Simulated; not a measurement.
The numbers below are computed, except where a source is named.
How relativity changes the ionisation of neutral polonium ([Hg] 6p4) to Po+ ([Hg] 6p3). Spin-unpolarised spherical Kohn-Sham, BLYP, point nucleus unless stated (finite: rms radius 5.5628 fm), a radial shooting solver on a logarithmic mesh with Libxc functionals. A level marked "c x" has the speed of light scaled by that factor and shares open shells by 2j + 1; other Dirac levels either fill j = l - 1/2 first or share by 2j + 1.

level                               E(Po) (hartree)  E(Po+) (hartree)  IE (eV)   HOMO  <r> HOMO (bohr)
non-rel.                                -20681.1151       -20680.7794    9.136     6p            2.889
scalar-rel.                             -22193.8200       -22193.4863    9.080     6p            2.837
scalar-rel., finite nucleus             -22186.5413       -22186.2075    9.083     6p            2.836
Dirac, 2j+1 shares                      -22248.8778       -22248.5374    9.263  6p3/2            2.973
Dirac, low j first                      -22248.9365       -22248.6392    8.091  6p3/2            3.005
Dirac, 2j+1 shares, finite nucleus      -22241.4962       -22241.1557    9.265  6p3/2            2.973
Dirac, c x 5                            -20732.5682       -20732.2325    9.136  6p3/2            2.891
Dirac, c x 10                           -20693.9115       -20693.5757    9.136  6p3/2            2.889
Dirac, c x 100                          -20681.2429       -20680.9071    9.136  6p3/2            2.889

NIST Atomic Spectra Database: 8.418 eV (measured). The relativistic part of the total energy of Po is -1560 hartree (Dirac, 2j+1 shares, finite nucleus), 7.5 % of the non-relativistic value. Spin polarisation and multiplet splitting of open shells are left out at every level.

Beside tabulated values, note that relativity, absent from the non-relativistic runs, is large for the heavy elements, and spin-unpolarised runs miss the spin-polarisation part of the exchange energy of open shells, and scalar-relativistic runs lack spin-orbit coupling.

Time and hardware: 18 timed runs behind this needed 0.13 to 0.22 s of wall time each (median 0.2 s), on one thread (processor not recorded).
